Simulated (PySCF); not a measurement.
**Spin-state energies of [Fe(CN)(NH3)5]+**

The complex [Fe(CN)(NH3)5]+ (charge +1) contains Fe(II), shell d6. The structure is a PBE0-D3(BJ)/def2-SVP geometry optimised for multiplicity 5; coordination octahedral, point group C1, metal–donor distances 2.10–2.29 Å.

```
23

Fe    0.0000    0.0000    0.0000
C    -0.0618    0.0286    2.0987
N    -0.3446    0.1799    3.2208
N    -0.0109    0.0013   -2.2496
H    -0.9460   -0.1615   -2.6273
H     0.2845    0.8945   -2.6475
H     0.5863   -0.7027   -2.6862
N     2.2788    0.0410    0.0478
H     2.7266    0.9429   -0.1226
H     2.4468   -0.1627    1.0364
H     2.8235   -0.6384   -0.4854
N    -2.2928   -0.0257    0.1045
H    -2.8020   -0.8758   -0.1429
H    -2.3828    0.0672    1.1213
H    -2.8318    0.7410   -0.3009
N     0.0047    2.2777    0.1161
H     0.2647    2.4080    1.0978
H     0.6035    2.8953   -0.4346
H    -0.9343    2.6724    0.0413
N    -0.0616   -2.2700    0.0861
H    -0.6205   -2.8543   -0.5379
H     0.8710   -2.6864    0.0927
H    -0.4202   -2.4215    1.0326
```

Method (PySCF 2.14, density fitting): CASSCF(6,5) with orbitals averaged over all microstates of the shell, strongly contracted NEVPT2 on the averaged canonical orbitals; basis x2c-TZVPall on the metal, x2c-SVPall elsewhere; spin-free X2C; gas phase; spin-orbit coupling by state interaction with the mean-field operator over all roots.

The unrestricted Kohn–Sham energies use the same basis, Hamiltonian, solvent and geometry. All energies are vertical, in cm⁻¹ above the lowest state with 2S+1 = 5; a negative value means that the lower spin is more stable. A dash marks a spin without a sound unrestricted solution.

| method | 2S+1 = 3 | 2S+1 = 1 |
| --- | --- | --- |
| BP86 | – | 1229 |
| TPSSh | – | 4620 |
| B3LYP | – | 5733 |
| PBE0 | – | 9590 |

Q: What do CASSCF and NEVPT2 in the d shell give?

A: 
| method | 2S+1 = 3 | 2S+1 = 1 |
| --- | --- | --- |
| CASSCF | 14248 | 18442 |
| NEVPT2 | 9717 | 11665 |

Q: How does exact exchange act on the 2S+1 = 1 state?

A: From BP86 (0 % exact exchange) to PBE0 (25 %) it moves by +8361 cm⁻¹ against the high-spin state, so more exact exchange favours high spin, the usual trend.

The functionals differ in more than their exact exchange.

The active space of the d orbitals alone lacks metal–ligand bonding pairs, which usually tilts NEVPT2 towards high spin.

Timing: 5 timed runs behind this (inputs of 23 atoms) needed 59 s to 3 min of wall time each (median 2.1 min), on one thread of Arm Neoverse N1. The hosts were shared with other jobs, which can slow a run.
